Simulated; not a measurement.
A set of 12 reactions (substitution), with CCSD(T)/CBS values in kJ/mol:

```csv
reaction,ΔE
`NC(N)(F)S` + NH₃ → `NC(N)(N)S` + H–F,-4.1
`O=C(Cl)c1ccc(Cl)cc1` + CH₃OH → `COc1ccc(C(=O)Cl)cc1` + HCl,-15.9
`[SiH3]C1(Br)O[SiH2]1` + HCl → `ClC1(Br)O[SiH2]1` + SiH₄,70.3
`C=[CH][In]([CH3])[Cl]` + `CC(O)F` → `C=COC(C)F` + `[CH3][InH][Cl]`,52.1
`C[CH](C)[Al]([NH2])[CH](C)C` + `[OH][Cd][OH]` → `CC(C)[O][Cd][OH]` + `C[CH](C)[AlH][NH2]`,46.7
`C[SiH](N)[GeH3]` + `BNCO` → `BNCOC` + `N[SiH2][GeH3]`,95.5
`CCB(N)F` + CH₃SH → `CSCB(N)F` + CH₄,-17.1
`CC(F)([SiH3])Cl` + HBr → `CC(F)([SiH3])Br` + HCl,-7.1
`C[CH](C)[Al]([NH2])[CH](C)C` + `OCCCF` → `COCCCF` + `C[CH2][Al]([NH2])[CH](C)C`,30.0
`O=[C](S)[GeH3]` + `N[SiH3]` → `O=C(S)N[SiH3]` + GeH₄,-37.9
`CC(N)C=N` + H₂S → `CC(N)S` + `C=N`,36.5
`BC(C)CC` + HBr → `BC(C)Br` + `CC`,-23.0
```

Gas-phase electronic energies from the program, PBE0-D4/def2-TZVP geometries. CCSD(T)/CBS is the MP2 limit (def2-TZVPP, def2-QZVPP) plus CCSD(T) − MP2 in def2-TZVPP, frozen cores. This one scheme is used for every species. DFT in def2-TZVPP. def2 core potentials past Kr. For Br, Cd, Ge, In outer-core shells are correlated without core-valence functions, which leaves a few kJ/mol of doubt a bond. Scalar relativity is left out up to krypton. Each species was taken in one conformer, which may not be the lowest. Close contacts that the SMILES don't draw, and that count in the energies: Br···B 2.28 Å in `BC(C)Br`.

(1) Give the mean, mean absolute and largest difference (level minus CCSD(T)/CBS, kJ/mol) for: PBE-D4, ωB97X-V, PBE, r2SCAN, PBE0, HF/def2-TZVPP, MP2/def2-TZVPP, SCS-MP2/def2-TZVPP, CCSD/def2-TZVPP, CCSD(T)/def2-TZVPP, SCS-MP2/def2-QZVPP, HF/CBS(def2), MP2/CBS(def2), CCSD/CBS(def2). (An estimate is asked.)

The largest T1 diagnostic in the set is 0.017, for `[OH][Cd][OH]` (customary mark 0.02).

CCSD(T)/CBS is a level of theory with its own doubt, and the functionals carry their triple-zeta basis error, so these figures describe this set and don't rank the functionals.

Answers

(1) Computed: 
```csv
level,mean,mean absolute,largest
PBE-D4,-3.7,6.1,-16.1
ωB97X-V,-2.8,7.9,16.2
PBE,-3.8,7.2,17.3
r2SCAN,-3.7,7.6,18.4
PBE0,-2.9,6.3,-14.3
HF/def2-TZVPP,-3.8,13.4,-22.6
MP2/def2-TZVPP,-0.1,2.8,-5.8
SCS-MP2/def2-TZVPP,-1.1,2.3,-5.6
CCSD/def2-TZVPP,-0.6,4.1,6.0
CCSD(T)/def2-TZVPP,-1.2,2.7,-5.3
SCS-MP2/def2-QZVPP,-0.3,1.7,5.3
HF/CBS(def2),-3.6,13.5,21.9
MP2/CBS(def2),1.1,4.5,-8.3
CCSD/CBS(def2),0.6,1.5,4.6
```

Wall times of runs on species here (2 to 24 atoms): PBE-D4/def2-TZVPP single point (44 runs), 0.2 to 11 s each on 2 to 8 threads, plus one NVIDIA H100 GPU for 7 of the runs; wB97X-V/def2-TZVPP single point (44 runs), 0.4 to 21 s each on 2 to 8 threads, plus one NVIDIA H100 GPU for 7 of the runs; PBE0-D4/def2-TZVP relaxation (44 runs), 0.6 to 64 s each on 2 to 8 threads, plus one NVIDIA H100 GPU for 8 of the runs; PBE0-D4/def2-TZVP vibrational analysis (35 runs), 1.2 s to 4.5 min each on 2 to 8 threads, plus one NVIDIA H100 GPU for 3 of the runs. They ran on various AMD EPYC, Arm Neoverse and Intel Xeon processors (where recorded). Some hosts and some GPUs were shared, and the program was a development build.
